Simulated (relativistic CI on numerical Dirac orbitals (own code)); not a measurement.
Electric-dipole transitions in Es XLV

Calculated at this level of theory: Dirac-Coulomb-Breit CI, separate exchange-only KLI orbitals for each configuration, model QED (radiative potential, 1s self-energy scaled to tabulated hydrogen-like ionisation energies), unscaled Slater integrals (own radial code, finite nucleus).

Configuration list (outside the closed core [Ar] 3d10): 4s2 4p6 4d10 4f9, 4s2 4p6 4d9 4f10, 4s2 4p5 4d10 4f10, 4s2 4p6 4d10 4f7 5s2, 4s 4p6 4d10 4f10, 4p6 4d10 4f11, 4p6 4d10 4f10 5s, 4p6 4d10 4f9 5s2. Levels of other configurations are missing.

| λ vac (nm) | Lower | Upper | A (s⁻¹) | log gf | S velocity/length |
| --- | --- | --- | --- | --- | --- |
| 3.4511 | 4s2 4p6 4d10 4f9 4K°_17/2 [12] | 4s2 4p6 4d9 4f10 6K_19/2 [200] | 1.46e+10 | -1.28 | 0.93 |
| 3.4567 | 4s2 4p6 4d10 4f9 4M°_21/2 [13] | 4s2 4p6 4d9 4f10 6K_19/2 [200] | 1.41e+09 | -2.30 | 0.47 |
| 3.4603 | 4s2 4p6 4d10 4f9 4L°_19/2 [15] | 4s2 4p6 4d9 4f10 6K_19/2 [200] | 1.17e+09 | -2.38 | 0.85 |
| 3.4934 | 4s2 4p6 4d10 4f9 4M°_21/2 [13] | 4s2 4p6 4d9 4f10 6L_21/2 [199] | 4.47e+09 | -1.75 | 0.75 |
| 3.4970 | 4s2 4p6 4d10 4f9 4L°_19/2 [15] | 4s2 4p6 4d9 4f10 6L_21/2 [199] | 6.87e+09 | -1.56 | 0.91 |
| 3.5749 | 4s2 4p6 4d10 4f9 2L°_17/2 [30] | 4s2 4p6 4d9 4f10 6K_19/2 [200] | 1.53e+09 | -2.23 | 0.97 |
| 3.6405 | 4s2 4p6 4d10 4f9 4K°_17/2 [46] | 4s2 4p6 4d9 4f10 6K_19/2 [200] | 7.15e+07 | -3.55 | 0.69 |
| 3.6433 | 4s2 4p6 4d10 4f9 4M°_19/2 [48] | 4s2 4p6 4d9 4f10 6K_19/2 [200] | 5.27e+07 | -3.68 | 1.17 |
| 3.6776 | 4s2 4p6 4d10 4f9 2M°_19/2 [57] | 4s2 4p6 4d9 4f10 6K_19/2 [200] | 8.73e+06 | -4.45 | 1.08 |
| 3.6841 | 4s2 4p6 4d10 4f9 4M°_19/2 [48] | 4s2 4p6 4d9 4f10 6L_21/2 [199] | 6.09e+08 | -2.56 | 0.86 |
| 3.7048 | 4s2 4p6 4d10 4f9 2L°_17/2 [67] | 4s2 4p6 4d9 4f10 6K_19/2 [200] | 8.64e+08 | -2.45 | 0.86 |
| 3.7142 | 4s2 4p6 4d10 4f9 2O°_21/2 [53] | 4s2 4p6 4d9 4f10 6L_21/2 [199] | 1.91e+07 | -4.06 | 0.40 |
| 3.7191 | 4s2 4p6 4d10 4f9 2M°_19/2 [57] | 4s2 4p6 4d9 4f10 6L_21/2 [199] | 4.49e+06 | -4.69 | 0.61 |
| 3.7557 | 4s2 4p6 4d10 4f9 2L°_17/2 [81] | 4s2 4p6 4d9 4f10 6K_19/2 [200] | 7.96e+08 | -2.47 | 0.91 |
| 3.7981 | 4s2 4p6 4d10 4f9 2M°_19/2 [88] | 4s2 4p6 4d9 4f10 6K_19/2 [200] | 3.69e+06 | -4.80 | 1.42 |
| 3.8102 | 4s2 4p6 4d10 4f9 2M°_17/2 [92] | 4s2 4p6 4d9 4f10 6K_19/2 [200] | 2.37e+07 | -3.99 | 0.99 |
| 3.8424 | 4s2 4p6 4d10 4f9 2M°_19/2 [88] | 4s2 4p6 4d9 4f10 6L_21/2 [199] | 2.41e+05 | -5.93 | 1.45 |
| 3.8901 | 4s2 4p6 4d10 4f9 4M°_17/2 [112] | 4s2 4p6 4d9 4f10 6K_19/2 [200] | 1.08e+07 | -4.31 | 0.95 |
| 3.9771 | 4s2 4p6 4d10 4f9 2O°_21/2 [124] | 4s2 4p6 4d9 4f10 6L_21/2 [199] | 1.41e+05 | -6.13 | 0.41 |
| 4.0222 | 4s2 4p6 4d10 4f9 2M°_19/2 [136] | 4s2 4p6 4d9 4f10 6L_21/2 [199] | 2.93e+05 | -5.81 | 1.15 |
| 4.1623 | 4s2 4p6 4d10 4f9 2L°_17/2 [168] | 4s2 4p6 4d9 4f10 6K_19/2 [200] | 1.28e+06 | -5.18 | 0.85 |

Terms are leading LS components. Brackets give the number of a level in order of energy, since labels repeat. The list gives strong lines, with weight on those to low levels, among the lowest 200 of 2768 levels, so that lines to higher ones, which can be the strongest, are missing. Levels whose partners in the same complex of configurations lie outside the list can be far off, and so can their lines. Rates are taken at the computed energies, electric ones in the length gauge. A velocity-to-length ratio far from 1 marks an uncertain rate.

At this charge energies of transitions that change n are usually good to better than 1 %, and those within a shell (Δn = 0) to a few per cent.

Q: From the table, what is the radiative lifetime of 4s2 4p6 4d9 4f10 6K_19/2?

A: The listed rates from this level add up to about 2.06e+10 s⁻¹, 100 % of its decay; with all channels τ = 4.86e-11 s.

LS names give the leading component of a level, which can be under half, so a name can repeat, a term be missing and a line seem to break the LS rules.

Time and hardware: the run behind this needed 1.5 s (wall time) on one thread (processor not recorded).
